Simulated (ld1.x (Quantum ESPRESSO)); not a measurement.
**Building the ultrasoft potential for Sm (Z = 62) (PW91, scalar-relativistic).**

Input for ld1.x (Quantum ESPRESSO) 7.5:

```
&input
   title='Sm', zed=62., rel=1, dft='PW91', iswitch=3,
   config='[Xe] 4f6 5d0 6s2 6p0',
   nld=3, rlderiv=4.65, eminld=-5.0, emaxld=5.0, deld=0.02
 /
 &inputp
   pseudotype=3, tm=.true., lloc=-2, rcloc=3.35,
   nlcc=.true., new_core_ps=.true., rcore=1.70,
   which_augfun='PSQ', rmatch_augfun_nc=.true.,
   file_pseudopw='Sm.UPF', file_wfcaegen='ae.wfc', file_wfcncgen='nc.wfc', file_beta='beta', file_chi='chi', file_wfcusgen='us.wfc'
 /
6
5S  1  0   2.00   0.00  1.80  2.00  0.0
6S  2  0   2.00   0.00  1.80  2.00  0.0
5P  2  1   6.00   0.00  2.20  2.75  0.0
6P  3  1   0.00   0.00  2.20  2.75  0.0
5D  3  2   0.00   0.00  3.35  4.30  0.0
5D  3  2   0.00   1.50  3.35  4.30  0.0
 &test
   configts(1)='5s2 5p6 5d0 6s2 6p0'
 /
```

Command:

```bash
ld1.x < Sm.in > Sm.out
```

Output (shortened: banner, matrices, multipoles, cross overlaps and the repeated all-electron block are left out):

```
[... start of the log left out ...]
     s(6S/6S) =  1.000000  <r> =   4.3116  <r2> =   21.1605  r(max) =   3.6615
     s(6P/6P) =  1.000000  <r> =   6.1077  <r2> =   42.9102  r(max) =   4.9425

     ------------------------ End of All-electron run ------------------------

     --------------------- Generating US pseudopotential ---------------------

      Generating local potential from pseudized AE potential:
      Matching radius rcloc =   3.3500
      Enforcing V''(0)=0 (lloc=-2)

      Local pseudo, rcloc= 3.313 Estimated cut-off energy=     3.11 Ry

      Computing core charge for nlcc:

       r > 1.71 : true rho core
      Core charge pseudized with two Bessel functions
      Integrated core pseudo-charge :   5.04
      Wfc-us  5S rcutus= 2.009  Estimated cut-off energy=    13.21 Ry
      Wfc-us  6S rcutus= 2.009  Estimated cut-off energy=    25.36 Ry
      Wfc-us  5P rcutus= 2.781  Estimated cut-off energy=    11.14 Ry
      Wfc-us  6P rcutus= 2.781  Estimated cut-off energy=    20.75 Ry
      Wfc-us  5D rcutus= 4.254  Estimated cut-off energy=     6.39 Ry
      Wfc-us  5D rcutus= 4.254  Estimated cut-off energy=     7.06 Ry

      Problem with multipole  5  2:  5  2 l3=  4      0.0000110

     Q pseudized with Bessel functions
     Expected ecutrho=     103.9529 due to l1=  0   l2=  2

 %%%%%%%%%%%%%%%%%%%%%%%%%%%%%%%%%%%%%%%%%%%%%%%%%%%%%%%%%%%%%%%%%%%%%%%%%%%%%%
     Error in routine chargeps (1):
     negative rho
 %%%%%%%%%%%%%%%%%%%%%%%%%%%%%%%%%%%%%%%%%%%%%%%%%%%%%%%%%%%%%%%%%%%%%%%%%%%%%%

     stopping ...
```

The run stopped because the spherical valence density built from the smooth waves and the augmentation charge turned negative at some radius.

The run took about 0.25 s on one core of a shared server CPU.
